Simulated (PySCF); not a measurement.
A survey of $^{33}$S NMR shifts

[PySCF: PBE0/pcSseg-1 with gauge-including orbitals; coordinates at the GFN2-xTB level; single conformer; in vacuum; averaged over atoms made equivalent by symmetry, fast rotation or ring inversion; non-relativistic]

Shieldings were converted by a linear fit to measured shifts: $^{33}$S: δ = 158.28 − 0.937σ (rms 33.3 ppm, 20 shifts vs sulfate, solution or neat liquid). Occasional misses reach two or three times the rms, and more in compound classes unlike the fitted ones.

Q: Give the $^{33}$S shifts of `CC(C)c1cscn1`, `CC#CCN(C)C=S`, `O=S(=O)(O)[C@H]1[C@@H]2CC[C@H]1C2`, `CN(C)c1cccs1`.

A: 
| compound | environment | δ (ppm) |
| --- | --- | --- |
| CC(C)c1cscn1 | aromatic ring sulfur | -61 |
| CC#CCN(C)C=S | thione sulfur | -24 |
| O=S(=O)(O)[C@H]1[C@@H]2CC[C@H]1C2 | sulfonyl sulfur | -8 |
| CN(C)c1cccs1 | aromatic ring sulfur | -143 |

Q: Order these by $^{33}$S shift, lowest first.
A. CC(=S)C1=CCNC1
B. C/N=C/C=C/C(C)=S
C. CCS[Si@H](N)[SiH2][SiH2]C#N
D. [H]/N=C\[C@H]1CCC(=S)C1
E. CSc1n[nH]nc1C(C)C
F. CC(C)c1cscn1

A: C (-405 ppm, sulfur bonded to C, Si), E (-350 ppm, sulfide sulfur), F (-61 ppm, aromatic ring sulfur), D (577 ppm, thione sulfur), A (691 ppm, thione sulfur), B (928 ppm, thione sulfur).

Cost: 10 timed runs behind this (PBE0/pcSseg-1 NMR shielding; inputs of 17 to 21 atoms) took 23 s to 2.4 min of wall time each (median 53 s), on one thread of various Arm Neoverse and Intel Xeon processors (where recorded). Some hosts were shared with other jobs, which can slow a run.
